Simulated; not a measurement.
`[F][In]([Cl])[O][SiH3]` + `CC` → `C[CH2][In]([F])[Cl]` + `O[SiH3]`  (formal exchange of groups at the In–O bond)

Gas-phase electronic energies from the program, PBE0-D4/def2-TZVP geometries. CBS: MP2 limit from def2 TZ/QZ plus the TZ coupled-cluster correction, frozen cores. This one scheme is used for every species. DFT in def2-TZVPP. HSE06 is defined as in plane-wave codes. Elements past krypton have def2 core potentials. For In outer-core shells are correlated without core-valence functions, which leaves a few kJ/mol of doubt a bond. One conformer a species, not always the lowest.

`[F][In]([Cl])[O][SiH3]`:

Z-matrix (Å, degrees):
```
Si
O 1 1.641
H 1 1.485 2 107.8
H 1 1.489 2 111.0 3 -119.7
H 1 1.488 2 111.0 3 119.7
In 2 1.946 1 136.1 3 177.5
Cl 6 2.279 2 124.0 1 -179.0
F 6 1.932 2 116.1 1 1.1
```

`CC`:

Z-matrix (Å, degrees):
```
C
C 1 1.519
H 1 1.093 2 111.4
H 1 1.093 2 111.4 3 120.0
H 1 1.093 2 111.4 3 -120.0
H 2 1.093 1 111.4 3 180.0
H 2 1.093 1 111.4 3 -60.0
H 2 1.093 1 111.4 3 60.0
```

`C[CH2][In]([F])[Cl]`:

```xyz
10

C     1.328   -0.455    0.267
C     0.318    0.190   -0.669
In   -1.645    0.360    0.169
F    -2.003   -0.288    1.975
Cl   -3.603    1.235   -0.714
H     1.453    0.112    1.190
H     2.308   -0.516   -0.217
H     1.038   -1.469    0.548
H     0.197   -0.374   -1.596
H     0.609    1.204   -0.952
```

`O[SiH3]`:

Cartesian coordinates in Å:
```
O 0.860 -0.553 0.774
Si -0.115 0.230 -0.300
H 0.443 -1.108 1.433
H -0.919 -0.725 -1.110
H 0.790 1.001 -1.183
H -1.059 1.154 0.387
```

```tsv
level	ΔE (kJ/mol)	difference from CCSD(T)/CBS
revPBE-D4	29.7	-10.2
r2SCAN-D4	37.2	-2.7
HSE06-D4	31.1	-8.8
r2SCAN	37.3	-2.6
PBE0	31.6	-8.3
HF/def2-TZVPP	59.7	19.8
MP2/def2-TZVPP	36.4	-3.5
MP2/def2-QZVPP	37.1	-2.8
SCS-MP2/def2-QZVPP	43.5	3.6
CCSD/CBS(def2)	41.0	1.1
CCSD(T)/CBS	39.9	0
```

(1) What do rigid-rotor, harmonic-oscillator terms from PBE0-D4/def2-TZVP frequencies (298.15 K, 1 bar) make of the CCSD(T)/CBS value? (Best estimate.)

Largest T1 diagnostic among the species: 0.015.

Results:

(1) The calculation gave: ΔZPE = -1.4 kJ/mol, ΔH = +38.3 kJ/mol, ΔS = 15 J/(mol·K), ΔG = +33.7 kJ/mol. Modes under 50 cm⁻¹ make the entropy rough.

From BLYP to BHLYP (50 % exact exchange), in def2-TZVPP and without D4, ΔE moves by +8.2 kJ/mol. At CCSD(T), def2-SVP lies +18.4 kJ/mol from the extrapolated value and def2-TZVPP −0.0 kJ/mol.

CCSD(T)/CBS has its own doubt, a few kJ/mol and more with outer-core shells, so smaller differences from it don't rank the levels.

Wall-clock times of runs on species here (6 to 10 atoms): revPBE-D4/def2-TZVPP single point (4 runs), 0.6 to 2.4 s each on 2 to 4 threads; PBE0-D4/def2-TZVPP single point (4 runs), 0.65 to 3.9 s each on 2 to 4 threads; r2SCAN-D4/def2-TZVPP single point (4 runs), 1.1 to 6 s each on 2 to 4 threads; MP2/def2-QZVPP single point (3 runs), 4.3 to 25 s each on 2 to 4 threads; PBE0-D4/def2-TZVP vibrational analysis (4 runs), 20 s to 3.2 min each on 2 to 4 threads; CCSD(T)/def2-QZVPP single point, 4.8 min on 2 threads. The processor was Arm Neoverse V2 (where recorded). Some hosts were shared, so the times are rough. The program was a development build.
